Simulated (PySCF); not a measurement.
PySCF input for Br₂Cu, SMILES [Br][Cu-][Br], charge -1, multiplicity 1, ωB97X/def2-TZVPD. Geometry: PBE0-D3(BJ)/def2-SVPD. The spin state was assumed, not searched.

```python
import numpy as np
from pyscf import gto, scf, dft, lo
from pyscf.data import radii
from pyscf.prop.polarizability import rks as pol

mol = gto.M(
    atom='''
    Cu    0.00000000    0.00000000    0.00000000
    Br    0.00000000    0.00000000   -2.28321160
    Br    0.00000000    0.00000000    2.28321160
    ''',
    basis='def2-TZVPD',
    charge=-1,
    spin=0,
    symmetry=True,
    symmetry_subgroup='D2h',
    max_memory=1600,
    verbose=4,
)
mf = dft.RKS(mol, xc='wb97x').density_fit(auxbasis='def2-universal-jkfit')
mf.grids.level = 3
mf.conv_tol = 1e-10
mf.max_cycle = 100
mf.kernel()
mf.analyze()

# [left out here: the lines that compute and print the populations, bond orders and multipoles]
```

Output:

```
[...]
MO #56 (B3g #6), energy= 0.2174843585377 occ= 0
MO #57 (Ag #16), energy= 0.219758807993215 occ= 0
MO #58 (B2u #8), energy= 0.227647865429716 occ= 0
MO #59 (B3u #8), energy= 0.227647865429732 occ= 0
MO #60 (B1u #13), energy= 0.26086898128382 occ= 0
MO #61 (Ag #17), energy= 0.285467206006731 occ= 0
MO #62 (Ag #18), energy= 0.328683452980232 occ= 0
MO #63 (B1g #3), energy= 0.328683526084503 occ= 0
MO #64 (Ag #19), energy= 0.355115115181278 occ= 0
MO #65 (B1u #14), energy= 0.355117347659696 occ= 0
MO #66 (Au #2), energy= 0.355117506233168 occ= 0
MO #67 (B2u #9), energy= 0.36649789158708 occ= 0
MO #68 (B3u #9), energy= 0.366497891587072 occ= 0
MO #69 (B1u #15), energy= 0.377027987931219 occ= 0
MO #70 (B2g #7), energy= 0.387496955332994 occ= 0
MO #71 (B3g #7), energy= 0.387496955333019 occ= 0
MO #72 (B1u #16), energy= 0.44157036795174 occ= 0
MO #73 (Ag #20), energy= 0.451122270424055 occ= 0
MO #74 (B1g #4), energy= 0.473597432234008 occ= 0
MO #75 (Ag #21), energy= 0.473597891120555 occ= 0
MO #76 (B2u #10), energy= 0.509595783260305 occ= 0
MO #77 (B3u #10), energy= 0.509595783260307 occ= 0
MO #78 (B2g #8), energy= 0.536122285886952 occ= 0
MO #79 (B3g #8), energy= 0.536122285886969 occ= 0
MO #80 (Ag #22), energy= 0.571992580480073 occ= 0
MO #81 (B1u #17), energy= 0.626661110938244 occ= 0
MO #82 (B2u #11), energy= 0.649284489261881 occ= 0
MO #83 (B3u #11), energy= 0.649284489261903 occ= 0
MO #84 (B1u #18), energy= 0.649436480872621 occ= 0
MO #85 (B2g #9), energy= 0.65933762376996 occ= 0
MO #86 (B3g #9), energy= 0.659337623769993 occ= 0
MO #87 (Ag #23), energy= 0.716481956016596 occ= 0
MO #88 (B1g #5), energy= 0.716482865485679 occ= 0
MO #89 (B1u #19), energy= 0.728322832205814 occ= 0
MO #90 (Au #3), energy= 0.728323728478065 occ= 0
MO #91 (Ag #24), energy= 0.765316994180228 occ= 0
MO #92 (B2u #12), energy= 0.765320566617104 occ= 0
MO #93 (B3u #12), energy= 0.765320566617103 occ= 0
MO #94 (B2g #10), energy= 0.86564718760571 occ= 0
MO #95 (B3g #10), energy= 0.865647187605698 occ= 0
MO #96 (Ag #25), energy= 0.885672967376339 occ= 0
MO #97 (B1u #20), energy= 0.97312127042812 occ= 0
MO #98 (Ag #26), energy= 1.17678286649479 occ= 0
MO #99 (B1g #6), energy= 1.17678501349996 occ= 0
MO #100 (Ag #27), energy= 1.22183805512822 occ= 0
MO #101 (B2g #11), energy= 1.2525148084827 occ= 0
MO #102 (B3g #11), energy= 1.2525148084827 occ= 0
MO #103 (B1u #21), energy= 1.30843792727938 occ= 0
MO #104 (Ag #28), energy= 1.4335000208544 occ= 0
MO #105 (B1u #22), energy= 1.78928950648664 occ= 0
MO #106 (Au #4), energy= 1.78930029283053 occ= 0
MO #107 (Ag #29), energy= 1.79042131658092 occ= 0
MO #108 (B1g #7), energy= 1.79043393281355 occ= 0
MO #109 (B2g #12), energy= 1.8119495982997 occ= 0
MO #110 (B3g #12), energy= 1.81194959829965 occ= 0
MO #111 (B1u #23), energy= 1.81978155524266 occ= 0
MO #112 (B1u #24), energy= 1.82405893353996 occ= 0
MO #113 (Au #5), energy= 1.82407024821869 occ= 0
MO #114 (B2u #13), energy= 1.82576583901015 occ= 0
MO #115 (B3u #13), energy= 1.82576583901018 occ= 0
MO #116 (B2u #14), energy= 1.83417881475763 occ= 0
MO #117 (B3u #14), energy= 1.83417881475762 occ= 0
MO #118 (B2g #13), energy= 1.83418089550961 occ= 0
MO #119 (B3g #13), energy= 1.83418089550961 occ= 0
MO #120 (Ag #30), energy= 1.84677468822682 occ= 0
MO #121 (B1g #8), energy= 1.84678416373584 occ= 0
MO #122 (B2u #15), energy= 1.86724692851458 occ= 0
MO #123 (B3u #15), energy= 1.86724692851459 occ= 0
MO #124 (Ag #31), energy= 1.89514882967641 occ= 0
MO #125 (B2u #16), energy= 1.96364197770296 occ= 0
MO #126 (B3u #16), energy= 1.96364197770295 occ= 0
MO #127 (B1u #25), energy= 1.98581970262257 occ= 0
MO #128 (B2g #14), energy= 2.04131818119981 occ= 0
MO #129 (B3g #14), energy= 2.04131818119981 occ= 0
MO #130 (Ag #32), energy= 2.09582323049194 occ= 0
MO #131 (B2g #15), energy= 2.10816562977681 occ= 0
MO #132 (B3g #15), energy= 2.1081656297768 occ= 0
MO #133 (B1u #26), energy= 2.16811825336367 occ= 0
MO #134 (B2u #17), energy= 2.52099018641243 occ= 0
MO #135 (B3u #17), energy= 2.52099018641244 occ= 0
MO #136 (Ag #33), energy= 2.61980469902922 occ= 0
MO #137 (B1u #27), energy= 2.87950666066133 occ= 0
MO #138 (Ag #34), energy= 3.78517112260123 occ= 0
MO #139 (Ag #35), energy= 3.96149839908898 occ= 0
MO #140 (B1g #9), energy= 3.96149977230627 occ= 0
MO #141 (B2g #16), energy= 4.09909198922821 occ= 0
MO #142 (B3g #16), energy= 4.09909198922824 occ= 0
MO #143 (B1g #10), energy= 4.43138911449898 occ= 0
MO #144 (Ag #36), energy= 4.43139672395007 occ= 0
MO #145 (Au #6), energy= 4.4315544731891 occ= 0
MO #146 (B1u #28), energy= 4.4315621356969 occ= 0
MO #147 (Ag #37), energy= 4.44598538167802 occ= 0
MO #148 (B2u #18), energy= 4.48176068752437 occ= 0
MO #149 (B3u #18), energy= 4.48176068752446 occ= 0
MO #150 (B2g #17), energy= 4.4879565031745 occ= 0
MO #151 (B3g #17), energy= 4.48795650317441 occ= 0
MO #152 (B1u #29), energy= 4.53463056030613 occ= 0
MO #153 (Ag #38), energy= 4.81914864617783 occ= 0
MO #154 (B1u #30), energy= 6.0558361554222 occ= 0
MO #155 (Au #7), energy= 6.05584714661289 occ= 0
MO #156 (B2u #19), energy= 6.05805466802996 occ= 0
MO #157 (B3u #19), energy= 6.05805466802996 occ= 0
MO #158 (B2u #20), energy= 6.06768232644399 occ= 0
MO #159 (B3u #20), energy= 6.06768232644406 occ= 0
MO #160 (B1u #31), energy= 6.12590599381029 occ= 0
MO #161 (B1u #32), energy= 7.79608242140624 occ= 0
MO #162 (Ag #39), energy= 7.82853642018939 occ= 0
 ** Mulliken pop on meta-lowdin orthogonal AOs  **
 ** Mulliken pop  **
pop of  0 Cu 1s           1.99999
pop of  0 Cu 2s           1.99977
pop of  0 Cu 3s           1.99927
pop of  0 Cu 4s           0.61491
pop of  0 Cu 5s           0.00617
pop of  0 Cu 6s           0.00082
pop of  0 Cu 2px          1.99997
pop of  0 Cu 2py          1.99997
pop of  0 Cu 2pz          1.99997
pop of  0 Cu 3px          1.99983
pop of  0 Cu 3py          1.99983
pop of  0 Cu 3pz          1.99985
pop of  0 Cu 4px          0.01035
pop of  0 Cu 4py          0.01035
pop of  0 Cu 4pz          0.01160
pop of  0 Cu 5px          0.00023
pop of  0 Cu 5py          0.00023
pop of  0 Cu 5pz          0.00165
pop of  0 Cu 6px          0.00004
pop of  0 Cu 6py          0.00004
pop of  0 Cu 6pz          0.00170
pop of  0 Cu 3dxy         1.99647
pop of  0 Cu 3dyz         1.99283
pop of  0 Cu 3dz^2        1.85790
pop of  0 Cu 3dxz         1.99283
pop of  0 Cu 3dx2-y2      1.99647
pop of  0 Cu 4dxy         0.00134
pop of  0 Cu 4dyz         0.00207
pop of  0 Cu 4dz^2        0.00184
pop of  0 Cu 4dxz         0.00207
pop of  0 Cu 4dx2-y2      0.00134
pop of  0 Cu 5dxy         0.00154
pop of  0 Cu 5dyz         0.00129
pop of  0 Cu 5dz^2        0.00050
pop of  0 Cu 5dxz         0.00129
pop of  0 Cu 5dx2-y2      0.00154
pop of  0 Cu 6dxy         0.00004
pop of  0 Cu 6dyz         0.00127
pop of  0 Cu 6dz^2        0.00081
pop of  0 Cu 6dxz         0.00127
pop of  0 Cu 6dx2-y2      0.00004
pop of  0 Cu 4f-3         0.00000
pop of  0 Cu 4f-2         0.00000
pop of  0 Cu 4f-1         0.00000
pop of  0 Cu 4f+0         0.00001
pop of  0 Cu 4f+1         0.00000
pop of  0 Cu 4f+2         0.00000
pop of  0 Cu 4f+3         0.00000
pop of  1 Br 1s           1.99997
pop of  1 Br 2s           1.99928
pop of  1 Br 3s           1.99902
pop of  1 Br 4s           1.94438
pop of  1 Br 5s           0.00373
pop of  1 Br 6s           0.00177
pop of  1 Br 7s           0.00091
pop of  1 Br 2px          1.99998
pop of  1 Br 2py          1.99998
pop of  1 Br 2pz          1.99998
pop of  1 Br 3px          1.99978
pop of  1 Br 3py          1.99978
pop of  1 Br 3pz          1.99975
pop of  1 Br 4px          1.98495
pop of  1 Br 4py          1.98495
pop of  1 Br 4pz          1.79119
pop of  1 Br 5px          0.00712
pop of  1 Br 5py          0.00712
pop of  1 Br 5pz          0.00222
pop of  1 Br 6px          0.00068
pop of  1 Br 6py          0.00068
pop of  1 Br 6pz          0.00075
pop of  1 Br 7px          0.00006
pop of  1 Br 7py          0.00006
pop of  1 Br 7pz          0.00050
pop of  1 Br 3dxy         1.99993
pop of  1 Br 3dyz         1.99992
pop of  1 Br 3dz^2        1.99991
pop of  1 Br 3dxz         1.99992
pop of  1 Br 3dx2-y2      1.99993
pop of  1 Br 4dxy         0.00024
pop of  1 Br 4dyz         0.00247
pop of  1 Br 4dz^2        0.00605
pop of  1 Br 4dxz         0.00247
pop of  1 Br 4dx2-y2      0.00024
pop of  1 Br 5dxy         0.00006
pop of  1 Br 5dyz         0.00046
pop of  1 Br 5dz^2        0.00020
pop of  1 Br 5dxz         0.00046
pop of  1 Br 5dx2-y2      0.00006
pop of  1 Br 6dxy         0.00004
pop of  1 Br 6dyz         0.00030
pop of  1 Br 6dz^2        0.00069
pop of  1 Br 6dxz         0.00030
pop of  1 Br 6dx2-y2      0.00004
pop of  1 Br 7dxy         0.00001
pop of  1 Br 7dyz         0.00010
pop of  1 Br 7dz^2        0.00056
pop of  1 Br 7dxz         0.00010
pop of  1 Br 7dx2-y2      0.00001
pop of  1 Br 4f-3         0.00000
pop of  1 Br 4f-2         0.00002
pop of  1 Br 4f-1         0.00025
pop of  1 Br 4f+0         0.00078
pop of  1 Br 4f+1         0.00025
pop of  1 Br 4f+2         0.00002
pop of  1 Br 4f+3         0.00000
pop of  2 Br 1s           1.99997
pop of  2 Br 2s           1.99928
pop of  2 Br 3s           1.99902
pop of  2 Br 4s           1.94438
pop of  2 Br 5s           0.00373
pop of  2 Br 6s           0.00177
pop of  2 Br 7s           0.00091
pop of  2 Br 2px          1.99998
pop of  2 Br 2py          1.99998
pop of  2 Br 2pz          1.99998
pop of  2 Br 3px          1.99978
pop of  2 Br 3py          1.99978
pop of  2 Br 3pz          1.99975
pop of  2 Br 4px          1.98495
pop of  2 Br 4py          1.98495
pop of  2 Br 4pz          1.79119
pop of  2 Br 5px          0.00712
pop of  2 Br 5py          0.00712
pop of  2 Br 5pz          0.00222
pop of  2 Br 6px          0.00068
pop of  2 Br 6py          0.00068
pop of  2 Br 6pz          0.00075
pop of  2 Br 7px          0.00006
pop of  2 Br 7py          0.00006
pop of  2 Br 7pz          0.00050
pop of  2 Br 3dxy         1.99993
pop of  2 Br 3dyz         1.99992
pop of  2 Br 3dz^2        1.99991
pop of  2 Br 3dxz         1.99992
pop of  2 Br 3dx2-y2      1.99993
pop of  2 Br 4dxy         0.00024
pop of  2 Br 4dyz         0.00247
pop of  2 Br 4dz^2        0.00605
pop of  2 Br 4dxz         0.00247
pop of  2 Br 4dx2-y2      0.00024
pop of  2 Br 5dxy         0.00006
pop of  2 Br 5dyz         0.00046
pop of  2 Br 5dz^2        0.00020
pop of  2 Br 5dxz         0.00046
pop of  2 Br 5dx2-y2      0.00006
pop of  2 Br 6dxy         0.00004
pop of  2 Br 6dyz         0.00030
pop of  2 Br 6dz^2        0.00069
pop of  2 Br 6dxz         0.00030
pop of  2 Br 6dx2-y2      0.00004
pop of  2 Br 7dxy         0.00001
pop of  2 Br 7dyz         0.00010
pop of  2 Br 7dz^2        0.00056
pop of  2 Br 7dxz         0.00010
pop of  2 Br 7dx2-y2      0.00001
pop of  2 Br 4f-3         0.00000
pop of  2 Br 4f-2         0.00002
pop of  2 Br 4f-1         0.00025
pop of  2 Br 4f+0         0.00078
pop of  2 Br 4f+1         0.00025
pop of  2 Br 4f+2         0.00002
pop of  2 Br 4f+3         0.00000
 [note: PySCF takes these on meta-Lowdin orbitals]
 ** Mulliken atomic charges  **
charge of    0Cu =      0.48872
charge of    1Br =     -0.74436
charge of    2Br =     -0.74436

WARN: System has nonzero charge -1; the dipole moment is origin-dependent.
Location of origin: [0. 0. 0.]

Dipole moment(X, Y, Z, Debye):  0.00000,  0.00000, -0.00000
Mulliken charges [-0.1799 -0.4101 -0.4101] spin [0. 0. 0.]
lowdin charges [-0.5454 -0.2273 -0.2273] spin [0. 0. 0.]
meta_lowdin charges [ 0.4887 -0.7444 -0.7444] spin [0. 0. 0.]
IAO charges [ 0.4876 -0.7438 -0.7438] spin [0. 0. 0.]
bond order Cu1-Br2: Mayer 0.867, Wiberg (Lowdin) 1.666
bond order Cu1-Br3: Mayer 0.867, Wiberg (Lowdin) 1.666
bond order Br2-Br3: Mayer -0.035, Wiberg (Lowdin) 0.200
dipole / D [0. 0. 0.] traceless quadrupole (Buckingham) / D A [[ 14.1912   0.       0.    ]
 [  0.      14.1912   0.    ]
 [  0.       0.     -28.3824]]
ESP charges [ 0.2724 -0.6362 -0.6362]
Isotropic polarizability 82.0582167962
Polarizability anisotropy 34.5007782106
```

Self-consistency was reached.

Cost: very roughly 60 core-seconds.
